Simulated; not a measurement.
Values are calculated unless marked as measured or tabulated.
Species: At I. Configuration: [Hg] 6p4 7p1 (not the ground configuration). Code: a radial shooting solver on a logarithmic mesh with Libxc functionals. Model: Dirac Kohn-Sham, BLYP, spin-unpolarised, spherical densities, finite nucleus; open shells fill j = l - 1/2 first; Fermi nuclear charge, rms radius 5.5391 fm.

Normalised radial functions P(r) = r R(r) (large component), r in bohr:

```
   r/bohr * 6s1/2 (the largest magnitude, 0.833, reaches the edge; | marks zero)
  0.00391                             |  *
 0.005515                             |  *
 0.007718                             |  *
  0.01089                             | *
  0.01536                             |*
  0.02166                            *|
  0.03056                         *   |
   0.0431                        *    |
   0.0608                           * |
  0.08508                             |  *
     0.12                             |      *
   0.1693                             | *
   0.2388                     *       |
   0.3368                     *       |
   0.4751                             |      *
   0.6702                             |             *
   0.9378                             *
    1.323       *                     |
    1.866  *                          |
    2.632            *                |
    3.713                       *     |
    5.237                            *|
    7.387                             *
    10.34                             *
    14.58                             *
    20.57                             *
    29.01                             *
```

6s1/2: eigenvalue -23.382 eV, 5 radial nodes at r = 0.0176, 0.0715, 0.184, 0.411, 0.931 bohr, <r> = 1.93 bohr, 90 % of the charge inside 2.79 bohr.

Cost: the run behind this needed 0.25 s (wall time) on one thread (processor not recorded).
